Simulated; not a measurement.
Results of a calculation; reference values are marked as such.
Species: the sulfur ion S+. Configuration: [Ne] 3s2 3p3. Level of theory: scalar-relativistic Kohn-Sham, PBEsol, spin-polarised, spherical densities, finite nucleus; open shells are filled with parallel spins first; Fermi nuclear charge, rms radius 3.2611 fm (a radial shooting solver on a logarithmic mesh with Libxc functionals).

Normalised radial functions P(r) = r R(r), r in bohr:

```
   r/bohr * 2s up, o 2s down, + 3s down (the largest magnitude, 1.46, reaches the edge; | marks zero, & curves that meet)
   0.0132                             | +    &
  0.01954                             |  +     &
  0.02891                             |   +      &
  0.04279                             |   +        &
  0.06332                             |   +       &
  0.09371                             | +     &
   0.1387                            &|
   0.2053              &         +    |
   0.3038    &                +       |
   0.4496  &                    +     |
   0.6653           &                 |  +
   0.9846                      &      |           +
    1.457                            &|               +
    2.157                             &          +
    3.192                             &   +
    4.723                             &+
     6.99                             &
    10.34                             &
```

2s up: eigenvalue -222.78 eV, 1 radial node at r = 0.132 bohr, <r> = 0.480 bohr, 90 % of the charge inside 0.752 bohr. 2s down: eigenvalue -222.31 eV, 1 radial node at r = 0.132 bohr, <r> = 0.479 bohr, 90 % of the charge inside 0.751 bohr. 3s down: eigenvalue -25.315 eV, 2 radial nodes at r = 0.129, 0.599 bohr, <r> = 1.65 bohr, 90 % of the charge inside 2.49 bohr.

The run behind this took 0.08 s (wall time) on one thread (processor not recorded).
